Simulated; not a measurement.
Input:
A basis named .json is the Basis Set Exchange file of that set.

Input:
```yaml
crystal:
  periodic: [false, false, false]
  atoms:
    - {symbol: N, position_ang: [-0.00000000, -0.00000000, -1.03778016]}
    - {symbol: S, position_ang: [0.00000000, 0.00000000, 0.45402882]}
basis:
  gaussian:
    orbitals: def2-QZVPP.json
    fitting: {mean_field: def2-universal-jkfit, correlation: def2-QZVPP-RIFIT.json}
magnetization: {spin_polarized: true, initial_magnetization: 1}
correlation: {method: mp2, electrons: outside_noble_gas}
```

Q: Predict the final energy.

A: -452.30102 Eh (RI-MP2/def2-QZVPP). The basis has 127 functions.

The determinant is spin-contaminated: <S^2> is 1.18 against 0.75 for a pure state.
